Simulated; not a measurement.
No+, configuration [Rn] 5f14 7s1. Method: scalar-relativistic Kohn-Sham, LDA (Slater exchange, Perdew-Wang correlation), spin-unpolarised, spherical densities, finite nucleus; Fermi nuclear charge, rms radius 5.9 fm (estimated from 0.836 A^(1/3) + 0.57 fm); computed with a radial shooting solver on a logarithmic mesh with Libxc functionals.

Normalised radial functions P(r) = r R(r), r in bohr:

| r | 5f |
|---|---|
| 0.001497 | 0.0000 |
| 0.002062 | 0.0000 |
| 0.002816 | 0.0000 |
| 0.003879 | 0.0000 |
| 0.005341 | 0.0000 |
| 0.007297 | 0.0001 |
| 0.01005 | 0.0003 |
| 0.01384 | 0.0008 |
| 0.01891 | 0.0025 |
| 0.02604 | 0.0073 |
| 0.03585 | 0.0201 |
| 0.04898 | 0.0505 |
| 0.06746 | 0.1178 |
| 0.0929 | 0.2410 |
| 0.1269 | 0.4085 |
| 0.1748 | 0.5509 |
| 0.2407 | 0.5003 |
| 0.3288 | 0.1384 |
| 0.4528 | -0.4605 |
| 0.6236 | -0.9471 |
| 0.8588 | -1.0428 |
| 1.173 | -0.8231 |
| 1.616 | -0.5105 |
| 2.225 | -0.2623 |
| 3.04 | -0.1144 |
| 4.186 | -0.0385 |
| 5.765 | -0.0090 |
| 7.875 | -0.0013 |
| 10.85 | -0.0001 |

5f: eigenvalue -13.088 eV, 1 radial node at r = 0.356 bohr, <r> = 1.06 bohr, 90 % of the charge inside 1.71 bohr.

Run time: the calculation behind this needed 0.28 s on one thread (processor not recorded).
